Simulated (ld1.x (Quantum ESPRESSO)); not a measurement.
# Pseudopotential generation for Os: ultrasoft, PBEsol, scalar-relativistic.

| Property | Result |
| --- | --- |
| Element | osmium |
| Generator | ld1.x (Quantum ESPRESSO) 7.5 |
| Type | ultrasoft |
| Functional | PBEsol |
| Relativity | scalar-relativistic |
| Frozen core | [Kr] 4d10 4f14 |
| Valence charge | 16 |
| Reference configuration | 5s2 5p6 5d6 6s1 6p1 |
| Partial waves | 5s (bound): rcut 1.70, rcutus 1.80 bohr; 6s (bound): rcut 1.70, rcutus 1.80 bohr; 5p (bound): rcut 1.70, rcutus 2.40 bohr; 6p (bound): rcut 1.70, rcutus 2.40 bohr; 5d (bound): rcut 1.20, rcutus 1.65 bohr; 5d channel at 0.35 Ry: rcut 1.20, rcutus 1.65 bohr |
| Local potential | all-electron potential smoothed inside 1.40 bohr (lloc = -1) |
| Core correction | none |
| Augmentation charge | PSQ, inside the norm-conserving radii |

All-electron outer shells of the reference configuration (PBEsol, scalar-relativistic, ld1.x):

| shell | level (eV) | outermost node (bohr) | outermost maximum (bohr) |
| --- | --- | --- | --- |
| 4d | -274.49 | 0.21 | 0.44 |
| 5s | -93.40 | 0.51 | 0.91 |
| 4f | -53.81 | – | 0.40 |
| 5p | -52.67 | 0.55 | 1.03 |
| 5d | -7.94 | 0.60 | 1.36 |
| 6s | -7.40 | 1.20 | 2.45 |
| 6p | -2.12 | 1.43 | 3.38 |

Q: Estimate the cutoffs (Ry, on a coarse ladder) from which the occupation-weighted sum of valence levels, in a spherical-Bessel basis at the reference potential, stays within 10 and 1 mRy of its value at 400 Ry.

A: 40 Ry and 60 Ry.

Q: Does the potential have ghost states?

A: No extra level below or beside the all-electron valence levels (s, p, d tested).

Q: Is the overlap operator S = 1 + Σ q|β⟩⟨β| positive definite (Bessel basis up to 400 Ry)?

A: Yes: its lowest eigenvalue is 0.06 (s channel).

Q: Tests: 5s2 5p6 5d6 6s2 6p0; 5s2 5p6 5d6 6s1 6p0; 5s2 5p6 5d6 6s0 6p0; 5s2 5p6 5d4 6s0 6p0; 5s2 5p6 5d7 6s0 6p0; 5s2 5p6 5d5 6s2 6p1; 5s2 5p6 5d5 6s2 6p0. Which has the largest error in its energy relative to the reference configuration, and how large is it?

A: 5s2 5p6 5d4 6s0 6p0, with -113 meV (all-electron minus pseudo) on +91.83 eV.

Time and hardware: the calculation behind this needed 4.6 s on one thread (processor not recorded).
